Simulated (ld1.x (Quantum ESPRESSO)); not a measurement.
## Logarithmic derivatives: strontium, ultrasoft

strontium (Sr), ultrasoft, made with ld1.x (Quantum ESPRESSO) 7.5 (PBE, fully relativistic). Core [Ar] 3d10 4s2, reference 4p6 4d0 5s0 5p0 (charge +2). Waves: 5s (bound, empty): rcut 2.05, rcutus 2.75 bohr; 5s channel at -0.6 Ry: rcut 2.05, rcutus 2.75 bohr; 4p (bound): rcut 2.00, rcutus 2.35 bohr; 5p (bound, empty): rcut 2.00, rcutus 2.35 bohr; 4d (bound, empty): rcut 2.60, rcutus 3.15 bohr; 4d channel at -0.3 Ry: rcut 2.60, rcutus 3.15 bohr. Local part: all-electron potential smoothed inside 1.80 bohr (lloc = -1). Core correction: none. Augmentation charge: built from norm-conserving waves at rcut, not smoothed further.

Open shells are filled in proportion to 2j + 1 (rel_dist='average').

The phase is arctan(r·u′/u) with u = r·R(r), unwrapped; energies in Ry, scanned from -5 to 5 Ry. A pole is an energy at which the radial function vanishes at the test radius. The pseudo phase is shifted by a multiple of π to meet the all-electron one at the reference energy, and phase errors are pseudo minus all-electron; the curves can meet again beyond the range given. Levels narrower than the energy grid can be missing from the lists of poles.

```csv
channel,radius (bohr),reference energy (Ry),"poles, all-electron","poles, pseudo",unbroken range about the reference energy with phases within 0.05 rad,phase error 1 Ry above the reference energy (rad)
s,3.38,-1.00,"-4.00, 0.44",0.35,-3.9 to 1.4,-0.009
p1/2,3.38,-0.73,"-2.69, 1.24","-2.69, -0.91, 2.62",not even at the reference energy,+0.346
p3/2,3.38,-0.72,"-2.60, 1.32","-2.60, -1.14, 2.63",not even at the reference energy,+0.378
d3/2,3.38,-0.98,"-0.64, 2.93","-0.57, 3.50",-1.0 to -0.4,+0.102
d5/2,3.38,-0.97,"-0.62, 2.95","-0.58, 1.68",-1.0 to 0.4,+0.035
```

A Bessel basis up to 400 Ry misses an occupied level by 0.54 Ry, so cutoffs and ghosts were not judged. Its overlap operator is not positive definite in a basis up to 400 Ry (lowest eigenvalue s -0.08, p1/2 -0.02), so the file is unfit for use: the generalised eigenproblem breaks down once the basis is large enough, and its test numbers describe a broken file.

Phases in the p1/2 channel:

```csv
E (Ry),all-electron,pseudo
-5.00,1.415,4.557
-4.48,1.401,4.543
-3.96,1.383,4.525
-3.44,1.352,4.494
-2.92,1.211,4.355
-2.40,-1.766,1.379
-1.88,-1.855,1.294
-1.36,-1.985,1.174
-0.84,-2.376,-1.917
-0.32,-3.842,-2.769
0.20,-4.462,-4.062
0.72,-4.629,-4.444
1.24,-4.713,-4.577
1.76,-4.775,-4.646
2.28,-4.839,-4.690
2.80,-4.935,-4.723
3.32,-5.173,-4.750
3.84,-6.444,-4.776
4.36,-7.476,-4.803
4.88,-7.673,-4.834
```

The run behind this took 6.4 s (wall time) on one thread (processor not recorded).
